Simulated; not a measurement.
The numbers below are computed, except where a source is named.
Sg+, 105 electrons, occupied as [Rn] 5f14 6d3 7s2. Code: a radial shooting solver on a logarithmic mesh with Libxc functionals. Model: Dirac Kohn-Sham, PBEsol, spin-unpolarised, spherical densities, finite nucleus; open shells are shared between the two j in proportion to 2j + 1; Fermi nuclear charge, rms radius 5.97 fm (estimated from 0.836 A^(1/3) + 0.57 fm).

Radial electron density D(r) = 4 pi r^2 rho(r):

```
   r/bohr * D(r) (the largest magnitude, 213, reaches the edge; | marks zero)
0.0004731 |     *
0.0006463 |       *
0.0008829 |           *
 0.001206 |               *
 0.001648 |                     *
 0.002251 |                            *
 0.003076 |                                    *
 0.004202 |                                          *
  0.00574 |                                              *
 0.007842 |                                             *
  0.01071 |                                          *
  0.01475 |                                       *
  0.02016 |                                           *
  0.02754 |                                                   *
  0.03762 |                                                     *
  0.05139 |                                              *
  0.07021 |                                              *
  0.09592 |                                                      *
    0.131 |                                            *
    0.179 |                                     *
   0.2446 |                                         *
   0.3341 |                        *
   0.4565 |               *
   0.6236 |              *
   0.8519 |         *
    1.164 |    *
     1.59 | *
    2.172 |*
    2.968 *
    4.054 *
    5.539 *
    7.566 *
```

D(r) has 5 maxima, at r = 0.00647, 0.0339, 0.0967, 0.231, 0.527 bohr, and minima at 0.0146, 0.0594, 0.168, 0.468 bohr, inside which lie 2.18, 10.65, 30.36, 63.85 electrons.

Run time: the calculation behind this took 0.29 s of wall time on one thread (processor not recorded).
